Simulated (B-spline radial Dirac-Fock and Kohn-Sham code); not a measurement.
# The free radium atom: differential elastic cross section for electrons at 2.01 keV

These are calculated numbers from a radial finite-basis atomic code; the model is relativistic (Dirac) partial waves in the static field of the Dirac-Fock atom with Furness-McCarthy exchange, without polarisation or absorption potentials.

The run's input, task.json:

```json
{"items": [{
  "Z": 88,
  "q": 0,
  "cfg": [[1, 0, 2], [2, 0, 2], [2, 1, 6], [3, 0, 2], [3, 1, 6], [3, 2, 10], [4, 0, 2], [4, 1, 6], [4, 2, 10], [4, 3, 14], [5, 0, 2], [5, 1, 6], [5, 2, 10], [6, 0, 2], [6, 1, 6], [7, 0, 2]],
  "A": 226,
  "rrms": 5.7211,
  "do": "elastic",
  "energies": [[2010.0, 0]],
  "theta": [0, 10, 20, 30, 40, 50, 60, 70, 80, 90, 100, 110, 120, 130, 140, 150, 160, 170, 180]
}]}
```

Run with: `python xray2_run.py task.json out`

```tsv
θ (°)	dσ/dΩ (a₀²/sr)	Sherman function
0	678	0.000
10	14.0	0.001
20	1.89	0.009
30	0.621	-0.015
40	0.278	-0.052
50	0.167	0.003
60	0.118	0.114
70	0.0762	0.155
80	0.0399	-0.009
90	0.0318	-0.330
100	0.0598	-0.164
110	0.0911	-0.001
120	0.0789	0.116
130	0.0248	0.341
140	0.00566	-0.632
150	0.115	-0.165
160	0.362	-0.073
170	0.627	-0.030
180	0.742	0.000
```

The total elastic cross section is 11.2 a₀², the first transport cross section 1.41 a₀² and the second, weighted with (3/2) sin²θ, 1.36 a₀². The mean deflection is ⟨1 − cos θ⟩ = 0.125, and 5.4 % of the collisions scatter beyond 90°.

On this grid of angles the cross section has minima near 90°, 140°.
